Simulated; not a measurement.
Species: Pr2+. Configuration: [Kr] 4d10 4f3 5s2 5p4 6s2 (not the ground configuration).

All-electron calculation, non-relativistic Kohn-Sham, PBEsol, spin-polarised, spherical densities, point nucleus; open shells are filled with parallel spins first (spin-orbit coupling, left out, can overturn this in heavy ions); relativity is left out, which matters for an element this heavy. Program: a radial shooting solver on a logarithmic mesh with Libxc functionals.

Energy parts (eV):
total: -242681.06
kinetic: 242596.25
electron-nucleus: -573861.26
Hartree: 94151.91
exchange-correlation: -5567.97

Orbitals (lengths in bohr, moments of r in powers of bohr; r(max) is where P^2 peaks):
orbital,occ.,eigenvalue (eV),r(max),<r>
1s up,1,-39701.00,0.01706,0.02574
1s down,1,-39700.87,0.01706,0.02574
2s up,1,-6214.469,0.09378,0.1101
2s down,1,-6214.378,0.09378,0.1101
2p up,3,-5885.884,0.07312,0.09352
2p down,3,-5885.761,0.07312,0.09352
3s up,1,-1355.545,0.2637,0.2876
3s down,1,-1354.426,0.2636,0.2874
3p up,3,-1212.616,0.2505,0.2774
3p down,3,-1211.564,0.2504,0.2772
3d up,5,-946.1431,0.2015,0.2483
3d down,5,-945.3421,0.2015,0.2481
4s up,1,-285.2390,0.6083,0.6547
4s down,1,-282.6834,0.6083,0.6544
4p up,3,-231.5855,0.6177,0.6742
4p down,3,-229.0042,0.6176,0.6737
4d up,5,-137.2579,0.6354,0.7260
4d down,5,-134.5961,0.6351,0.7248
5s up,1,-57.8283,1.405,1.537
5s down,1,-54.6183,1.408,1.551
5p up,3,-42.8214,1.525,1.698
5p down,1,-39.8626,1.535,1.727
4f up,3,-27.7620,0.6718,0.9991
4f down,0,-24.8521,0.6702,1.004
6s up,1,-16.3003,3.278,3.516
6s down,1,-15.8618,3.365,3.601

The highest occupied level is 6s down at -15.862 eV. The configuration is held as typed, so some empty levels lie below it. Spin moment in Bohr magnetons: 5. The spin density at the nucleus is 0.121 e/bohr^3 (1s -0.228, 2s -0.063, 3s -1.528, 4s 0.069, 5s 1.084, 6s 0.787). The electron density at the nucleus is 1.456e+05 e/bohr^3.

The run behind this took 0.19 s (wall time) on one thread (processor not recorded).
